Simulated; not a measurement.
Relaxation of C2H9NSi (intended: SMILES C[SiH2]CN; torsions set: C1-Si2-C3-N4 = 120 deg, H5-C1-Si2-C3 = 0 deg, Si2-C3-N4-H12 = -60 deg). Method: PBE0/def2-TZVP, restricted.

Input:
```yaml
crystal:
  periodic: [false, false, false]
  atoms:
    - { symbol: C, position_ang: [0.5908, 1.5319, -1.0646] }
    - { symbol: Si, position_ang: [-0.2395, -0.1325, -0.8994] }
    - { symbol: C, position_ang: [0.233, -0.9271, 0.7283] }
    - { symbol: N, position_ang: [-0.9584, -1.167, 1.5333] }
    - { symbol: H, position_ang: [1.206, 1.7289, -0.1627] }
    - { symbol: H, position_ang: [1.2411, 1.5315, -1.9632] }
    - { symbol: H, position_ang: [-0.1796, 2.3232, -1.1677] }
    - { symbol: H, position_ang: [0.1964, -0.9998, -2.0035] }
    - { symbol: H, position_ang: [-1.6987, 0.0375, -0.9592] }
    - { symbol: H, position_ang: [0.941, -0.2647, 1.2724] }
    - { symbol: H, position_ang: [0.7363, -1.8931, 0.5106] }
    - { symbol: H, position_ang: [-1.4239, -0.2472, 1.71] }
    - { symbol: H, position_ang: [-0.6444, -1.5216, 2.4655] }
basis:
  gaussian: { orbitals: def2-TZVP }
hamiltonian:
  xc: pbe0
magnetization:
  spin_polarized: false
relax:
  f_tol: 0.004
  max_steps: 150
  escape_saddle: false
```

Output:

```
[...]
the calculation of the forces begins
reference -11582.36067017 eV, -425.6439038226 hartree; 21, 21 occupied and 163, 163 virtual orbitals, 1179 factors
relax step  18: F+E_penalty+E_count = -11582.36063685 eV  Δ(F+E_penalty+E_count) = -5.664e-3 eV  max|allowed force component| = 7.507e-2 eV/Å  Δτ_max = 0.0978 Å  (27 SCF iters, accepted)
these checks for a lower state are left out or cut short: starts, cluster_reference, orbital_swaps, neighbouring_geometries, increment
integrals: 0.09 GiB planned
1179 factors; their error is unknown
mean field: 0.86 GiB planned
mean field -11582.35827942 eV, -425.6438159641 hartree, gradient 1.9e-5 eV, S^2 0.000000; 0 other end points of the search recorded, 0 dependent functions left out
the calculation of the forces begins
reference -11582.35831268 eV, -425.6438171866 hartree; 21, 21 occupied and 163, 163 virtual orbitals, 1179 factors
relax step  19: F+E_penalty+E_count = -11582.35827942 eV  Δ(F+E_penalty+E_count) = +2.357e-3 eV  max|allowed force component| = 3.135e-1 eV/Å  Δτ_max = 0.1000 Å  (29 SCF iters, rejected (line search))
these checks for a lower state are left out or cut short: starts, cluster_reference, orbital_swaps, neighbouring_geometries, increment
integrals: 0.09 GiB planned
1179 factors; their error is unknown
mean field: 0.85 GiB planned
mean field -11582.36317105 eV, -425.6439957283 hartree, gradient 2.0e-5 eV, S^2 0.000000; 0 other end points of the search recorded, 0 dependent functions left out
the calculation of the forces begins
reference -11582.36320432 eV, -425.6439969508 hartree; 21, 21 occupied and 163, 163 virtual orbitals, 1179 factors
relax step  20: F+E_penalty+E_count = -11582.36317105 eV  Δ(F+E_penalty+E_count) = -2.534e-3 eV  max|allowed force component| = 2.678e-2 eV/Å  Δτ_max = 0.0485 Å  (29 SCF iters, accepted)
these checks for a lower state are left out or cut short: starts, cluster_reference, orbital_swaps, neighbouring_geometries, increment
integrals: 0.09 GiB planned
1179 factors; their error is unknown
mean field: 0.85 GiB planned
mean field -11582.36443939 eV, -425.6440423388 hartree, gradient 2.0e-5 eV, S^2 0.000000; 0 other end points of the search recorded, 0 dependent functions left out
the calculation of the forces begins
reference -11582.36447263 eV, -425.6440435604 hartree; 21, 21 occupied and 163, 163 virtual orbitals, 1179 factors
relax step  21: F+E_penalty+E_count = -11582.36443939 eV  Δ(F+E_penalty+E_count) = -1.268e-3 eV  max|allowed force component| = 5.837e-2 eV/Å  Δτ_max = 0.0492 Å  (29 SCF iters, accepted)
these checks for a lower state are left out or cut short: starts, cluster_reference, orbital_swaps, neighbouring_geometries, increment
integrals: 0.09 GiB planned
1179 factors; their error is unknown
mean field: 0.86 GiB planned
mean field evaluation 160: about -11582.3436 eV, gradient 1.4e-2 eV
mean field -11582.36535010 eV, -425.6440758071 hartree, gradient 2.0e-5 eV, S^2 0.000000; 0 other end points of the search recorded, 0 dependent functions left out
the calculation of the forces begins
reference -11582.36538331 eV, -425.6440770274 hartree; 21, 21 occupied and 163, 163 virtual orbitals, 1179 factors
relax step  22: F+E_penalty+E_count = -11582.36535010 eV  Δ(F+E_penalty+E_count) = -9.107e-4 eV  max|allowed force component| = 5.662e-2 eV/Å  Δτ_max = 0.0555 Å  (28 SCF iters, accepted)
these checks for a lower state are left out or cut short: starts, cluster_reference, orbital_swaps, neighbouring_geometries, increment
integrals: 0.09 GiB planned
1179 factors; their error is unknown
mean field: 0.86 GiB planned
mean field -11582.36116923 eV, -425.6439221628 hartree, gradient 2.0e-5 eV, S^2 0.000000; 0 other end points of the search recorded, 0 dependent functions left out
the calculation of the forces begins
reference -11582.36120235 eV, -425.6439233798 hartree; 21, 21 occupied and 163, 163 virtual orbitals, 1179 factors
relax step  23: F+E_penalty+E_count = -11582.36116923 eV  Δ(F+E_penalty+E_count) = +4.181e-3 eV  max|allowed force component| = 4.043e-1 eV/Å  Δτ_max = 0.0238 Å  (29 SCF iters, rejected (line search))
these checks for a lower state are left out or cut short: starts, cluster_reference, orbital_swaps, neighbouring_geometries, increment
integrals: 0.09 GiB planned
1179 factors; their error is unknown
mean field: 0.85 GiB planned
mean field -11582.36567987 eV, -425.6440879258 hartree, gradient 2.0e-5 eV, S^2 0.000000; 0 other end points of the search recorded, 0 dependent functions left out
the calculation of the forces begins
reference -11582.36571307 eV, -425.6440891458 hartree; 21, 21 occupied and 163, 163 virtual orbitals, 1179 factors
relax step  24: F+E_penalty+E_count = -11582.36567987 eV  Δ(F+E_penalty+E_count) = -3.298e-4 eV  max|allowed force component| = 1.018e-2 eV/Å  Δτ_max = 0.0119 Å  (30 SCF iters, accepted)
these checks for a lower state are left out or cut short: starts, cluster_reference, orbital_swaps, neighbouring_geometries, increment
integrals: 0.09 GiB planned
1179 factors; their error is unknown
mean field: 0.85 GiB planned
mean field -11582.36538884 eV, -425.6440772307 hartree, gradient 2.0e-5 eV, S^2 0.000000; 0 other end points of the search recorded, 0 dependent functions left out
the calculation of the forces begins
reference -11582.36542201 eV, -425.6440784497 hartree; 21, 21 occupied and 163, 163 virtual orbitals, 1179 factors
relax step  25: F+E_penalty+E_count = -11582.36538884 eV  Δ(F+E_penalty+E_count) = +2.910e-4 eV  max|allowed force component| = 5.789e-2 eV/Å  Δτ_max = 0.0144 Å  (30 SCF iters, rejected (line search))
these checks for a lower state are left out or cut short: starts, cluster_reference, orbital_swaps, neighbouring_geometries, increment
integrals: 0.09 GiB planned
1179 factors; their error is unknown
mean field: 0.86 GiB planned
mean field evaluation 192: about -11582.3657 eV, gradient 2.0e-5 eV
mean field -11582.36572143 eV, -425.6440894533 hartree, gradient 2.0e-5 eV, S^2 0.000000; 0 other end points of the search recorded, 0 dependent functions left out
the calculation of the forces begins
reference -11582.36575462 eV, -425.6440906730 hartree; 21, 21 occupied and 163, 163 virtual orbitals, 1179 factors
relax step  26: F+E_penalty+E_count = -11582.36572143 eV  Δ(F+E_penalty+E_count) = -4.156e-5 eV  max|allowed force component| = 4.848e-3 eV/Å  Δτ_max = 0.0072 Å  (30 SCF iters, accepted)
these checks for a lower state are left out or cut short: starts, cluster_reference, orbital_swaps, neighbouring_geometries, increment
integrals: 0.09 GiB planned
1179 factors; their error is unknown
mean field: 0.85 GiB planned
mean field -11582.36574737 eV, -425.6440904066 hartree, gradient 2.0e-5 eV, S^2 0.000000; 0 other end points of the search recorded, 0 dependent functions left out
the calculation of the forces begins
reference -11582.36578056 eV, -425.6440916261 hartree; 21, 21 occupied and 163, 163 virtual orbitals, 1179 factors
relax step  27: F+E_penalty+E_count = -11582.36574737 eV  Δ(F+E_penalty+E_count) = -2.594e-5 eV  max|allowed force component| = 3.972e-3 eV/Å  Δτ_max = 0.0123 Å  (30 SCF iters, accepted)
integrals: 0.09 GiB planned
1179 factors; their error is unknown
mean field: 0.85 GiB planned
mean field -11582.36574737 eV, -425.6440904066 hartree, gradient 2.0e-5 eV, S^2 0.000000; 1 other end points of the search recorded, 0 dependent functions left out
the calculation of the forces begins
reference -11582.36578056 eV, -425.6440916261 hartree; 21, 21 occupied and 163, 163 virtual orbitals, 1179 factors
Total energy: -11582.36578056 eV, -425.6440916261 hartree
Atom 0 at     0.778937     1.483884    -1.251176 Å, force     0.001739    -0.001566    -0.001999 eV/Å
Atom 1 at    -0.421687     0.160723    -0.688713 Å, force     0.003095     0.003591    -0.001580 eV/Å
Atom 2 at     0.208812    -0.721024     0.854531 Å, force    -0.003972     0.002117    -0.001194 eV/Å
Atom 3 at    -0.801650    -1.636444     1.372095 Å, force     0.001736    -0.001279     0.002848 eV/Å
Atom 4 at     0.929403     2.236791    -0.473795 Å, force    -0.000456     0.000069     0.000613 eV/Å
Atom 5 at     1.751925     1.051085    -1.496900 Å, force     0.000942     0.000670    -0.000119 eV/Å
Atom 6 at     0.404824     1.991837    -2.143020 Å, force     0.000015     0.000564    -0.000623 eV/Å
Atom 7 at    -0.646859    -0.827243    -1.778797 Å, force    -0.000157    -0.000044     0.000794 eV/Å
Atom 8 at    -1.739491     0.783428    -0.361106 Å, force    -0.000331    -0.003211     0.002014 eV/Å
Atom 9 at     0.566836     0.029581     1.579032 Å, force    -0.000459    -0.000802     0.000277 eV/Å
Atom 10 at     1.089900    -1.301743     0.558317 Å, force    -0.000598     0.000666    -0.001498 eV/Å
Atom 11 at    -1.644337    -1.136994     1.625917 Å, force    -0.000676     0.000086     0.001029 eV/Å
Atom 12 at    -0.476513    -2.113880     2.203414 Å, force    -0.000876    -0.000861    -0.000561 eV/Å
Dipole moment:     0.181919     0.186357     0.255693 e Å
```

Vibrations at the relaxed geometry, end of the output:

```
Atom 5 at     1.751925     1.051085    -1.496900 Å, force     0.000945     0.000638    -0.000097 eV/Å
Atom 6 at     0.404824     1.991837    -2.143020 Å, force     0.000005     0.000559    -0.000603 eV/Å
Atom 7 at    -0.646859    -0.827243    -1.778797 Å, force    -0.000207    -0.000056     0.000808 eV/Å
Atom 8 at    -1.739491     0.783428    -0.361106 Å, force    -0.000381    -0.003210     0.001985 eV/Å
Atom 9 at     0.566836     0.029582     1.579032 Å, force    -0.000514    -0.000789     0.000234 eV/Å
Atom 10 at     1.089900    -1.301743     0.558317 Å, force    -0.000604     0.000653    -0.001498 eV/Å
Atom 11 at    -1.644337    -1.136994     1.625917 Å, force    -0.000628     0.000087     0.001003 eV/Å
Atom 12 at    -0.476513    -2.113880     2.203414 Å, force    -0.000871    -0.000864    -0.000576 eV/Å
Dipole moment:     0.181923     0.186359     0.255694 e Å
Vibrations: 86.84 144.51 155.04 252.86 293.56 469.92 578.93 630.97 718.02 750.07 793.10 877.65 897.25 900.22 953.76 1087.73 1108.61 1256.28 1276.72 1347.25 1451.28 1452.49 1473.15 1662.39 2186.10 2216.82 2957.56 3051.17 3060.04 3133.93 3136.98 3523.84 3605.12 cm⁻¹, zero-point energy 2.944014 eV
```

Outcome: the intended bonds are there; minimum. On the way the run lingered on a plateau 3.64 kcal/mol above its end. Bonds are judged by distance (1.2 times the sum of covalent radii, 1.32 for bridging hydrogen, 1.5 where pieces are held stiffly; atoms across a flat four-ring of two O, N, S or halogen bridges, and doubly bridged s-block atoms, are not joined).
